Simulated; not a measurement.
Species: Cf38+. Configuration: [Kr] 4d10 4f14. Method: non-relativistic Kohn-Sham, PBE, spin-polarised, spherical densities, point nucleus; relativity is left out, which matters for an element this heavy; computed with a radial shooting solver on a logarithmic mesh with Libxc functionals.

Normalised radial functions P(r) = r R(r), r in bohr:

r,4s,4d,4f
0.001063,0.1604,0.0000,0.0000
0.001351,0.1981,0.0001,0.0000
0.001717,0.2425,0.0002,0.0000
0.002183,0.2937,0.0003,0.0000
0.002797,0.3527,0.0007,0.0000
0.003556,0.4130,0.0013,0.0000
0.004521,0.4713,0.0026,0.0000
0.005747,0.5191,0.0052,0.0001
0.007306,0.5434,0.0101,0.0001
0.009362,0.5249,0.0200,0.0004
0.0119,0.4432,0.0378,0.0009
0.01513,0.2786,0.0700,0.0022
0.01923,0.0229,0.1260,0.0052
0.02465,-0.3164,0.2229,0.0124
0.03133,-0.6493,0.3695,0.0279
0.03983,-0.8633,0.5776,0.0603
0.05063,-0.8046,0.8359,0.1246
0.06437,-0.3682,1.0910,0.2436
0.08249,0.4001,1.2300,0.4538
0.1049,1.0951,1.0798,0.7629
0.1333,1.2237,0.5227,1.1641
0.1695,0.4808,-0.3957,1.5840
0.2172,-0.8777,-1.4004,1.8915
0.2761,-1.9149,-1.9707,1.9162
0.3509,-2.0314,-1.8803,1.6164
0.4461,-1.3722,-1.2850,1.0959
0.5672,-0.5996,-0.6143,0.5660
0.7268,-0.1520,-0.1836,0.1981
0.9239,-0.0219,-0.0332,0.0450

4s: eigenvalue -2517.9 eV, 3 radial nodes at r = 0.0196, 0.0731, 0.186 bohr, <r> = 0.331 bohr, 90 % of the charge inside 0.469 bohr. 4d: eigenvalue -2109.3 eV, 1 radial node at r = 0.154 bohr, <r> = 0.320 bohr, 90 % of the charge inside 0.469 bohr. 4f: eigenvalue -1740.7 eV, 0 radial nodes, <r> = 0.299 bohr, 90 % of the charge inside 0.452 bohr.

The run behind this took 0.18 s (wall time) on one thread (processor not recorded).
